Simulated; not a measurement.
**Strength of the O–H bond: GaH2(OH) → GaH2O + H**

Species: GaH2(OH), singlet; GaH2O `[O][GaH2]`, doublet; H atom, doublet. 

Shapes, held fixed at every level: PBE0-D4/def2-TZVP. Programs: an electronic-structure code. The zero-point and thermal change to 298 K, harmonic and unscaled (PBE0-D4/def2-TZVP), is -26.4 kJ/mol.

```json
{"level": "HF/def2-SVP", "kind": "Hartree–Fock", "ΔH(298 K) (kJ/mol)": "+331.5", "less CCSD(T)/def2-TZVPP": "-146.9", "core time (sum over the molecules)": "–"}
{"level": "SPW92/def2-TZVPP", "kind": "LDA", "ΔH(298 K) (kJ/mol)": "+529.1", "less CCSD(T)/def2-TZVPP": "+50.7", "core time (sum over the molecules)": "4.3 s"}
{"level": "PBE-D4/def2-TZVPP", "kind": "GGA", "ΔH(298 K) (kJ/mol)": "+465.1", "less CCSD(T)/def2-TZVPP": "-13.3", "core time (sum over the molecules)": "9.3 s"}
{"level": "PBE0-D4/def2-TZVPP", "kind": "global hybrid", "ΔH(298 K) (kJ/mol)": "+464.6", "less CCSD(T)/def2-TZVPP": "-13.8", "core time (sum over the molecules)": "12 s"}
{"level": "r2SCAN0-D4/def2-TZVPP", "kind": "global hybrid", "ΔH(298 K) (kJ/mol)": "+458.9", "less CCSD(T)/def2-TZVPP": "-19.5", "core time (sum over the molecules)": "24 s"}
{"level": "wB97X-V/def2-TZVPP", "kind": "range-separated hybrid", "ΔH(298 K) (kJ/mol)": "+472.8", "less CCSD(T)/def2-TZVPP": "-5.6", "core time (sum over the molecules)": "36 s"}
{"level": "MP2/def2-SVP", "kind": "perturbation theory", "ΔH(298 K) (kJ/mol)": "+475.2", "less CCSD(T)/def2-TZVPP": "-3.2", "core time (sum over the molecules)": "–"}
{"level": "CCSD(T)/def2-TZVPP", "kind": "coupled cluster or CI", "ΔH(298 K) (kJ/mol)": "+478.4", "less CCSD(T)/def2-TZVPP": "0.0", "core time (sum over the molecules)": "81 s"}
```

The highest level, CCSD(T)/def2-TZVPP, gives ΔH(298 K) = +478.4 kJ/mol; the levels span +331.5 to +529.1. The column of differences is taken from that level and isn't an error. Hartree–Fock misses the correlation of the pair that is broken and comes out low. No measured value is set beside it here. Open shells run unrestricted unless RO is named. Relativity is left out for Ga unless named. Correlated rows may include outer-core shells of Ga, which these sets cover unevenly. Core time is wall time times threads, on shared x86 and Arm servers, and rough.

Timing: 23 timed runs behind this (inputs of 4 to 11 atoms) took 0.96 s to 7 min of wall time each (median 3.8 s), on 2 to 4 threads of Intel Xeon Platinum 8488C (where recorded). Among them: PBE-D4/def2-TZVPP single point (3 runs, 4 to 11 atoms), 1.9 to 2.4 s each on 2 to 4 threads; CCSD(T)/def2-SVP single point (3 runs, 4 to 11 atoms), 1.7 to 6.5 s each on 2 to 4 threads; wB97X-V/def2-TZVPP single point (3 runs, 4 to 11 atoms), 4.2 to 14 s each on 2 to 4 threads; PBE0-D4/def2-TZVP vibrational analysis (2 runs, 4 to 5 atoms), 30 to 75 s each on 2 threads. Each time covers all that its run computed. Some hosts were shared, so the times are rough. The program was a development build.
